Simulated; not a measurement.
Ligand exchange: C4H8O + KNH2 → C4H9NO + KH

Gas-phase species: C4H8O (butyraldehyde) `CCCC=O`, singlet; KNH2 `[NH2][K]`, singlet; C4H9NO (butyramide) `CCCC(N)=O`, singlet; KH, singlet. The partners trade H for NH2: C–H and K–NH2 bonds give way to C–NH2 and K–H.

Shapes, held fixed at every level: PBE0-D4/def2-TZVP. Flexible molecules stand in one conformer, not always the lowest. Programs: an electronic-structure code. Electronic energies: no zero-point or thermal term.

```json
{"level": "HF/def2-TZVPP", "kind": "Hartree–Fock", "ΔE (kJ/mol)": "-19.4", "less CCSD(T)/def2-TZVPP": "-21.1"}
{"level": "r2SCAN-D4/def2-TZVPP", "kind": "meta-GGA", "ΔE (kJ/mol)": "-11.0", "less CCSD(T)/def2-TZVPP": "-12.7"}
{"level": "B3LYP-D4/def2-TZVPP", "kind": "global hybrid", "ΔE (kJ/mol)": "-11.0", "less CCSD(T)/def2-TZVPP": "-12.7"}
{"level": "PBE0-D4/def2-TZVPP", "kind": "global hybrid", "ΔE (kJ/mol)": "-18.9", "less CCSD(T)/def2-TZVPP": "-20.6"}
{"level": "MP2/def2-TZVPP", "kind": "perturbation theory", "ΔE (kJ/mol)": "+10.6", "less CCSD(T)/def2-TZVPP": "+8.9"}
{"level": "CCSD/def2-TZVPP", "kind": "coupled cluster or CI", "ΔE (kJ/mol)": "+1.6", "less CCSD(T)/def2-TZVPP": "-0.1"}
{"level": "CCSD(T)/def2-TZVPP", "kind": "coupled cluster or CI", "ΔE (kJ/mol)": "+1.7", "less CCSD(T)/def2-TZVPP": "0.0"}
```

The highest level, CCSD(T)/def2-TZVPP, gives ΔE = +1.7 kJ/mol; the levels span -19.4 to +10.6. That is about zero within the method's error. They disagree on the sign: 3 of 7 are positive. The column of differences is taken from that level and isn't an error. No measured value is set beside it here. Outer-core shells of K are correlated, in sets that cover them unevenly.

Time and hardware: 20 timed runs behind this (inputs of 2 to 15 atoms) took 0.68 s to 3.9 min of wall time each (median 3.2 s), on 1 to 4 threads of various AMD EPYC and Intel Xeon processors (where recorded), plus one NVIDIA H100 GPU for 5 of the runs. Some hosts and some GPUs were shared, so the times are rough. The program was a development build.
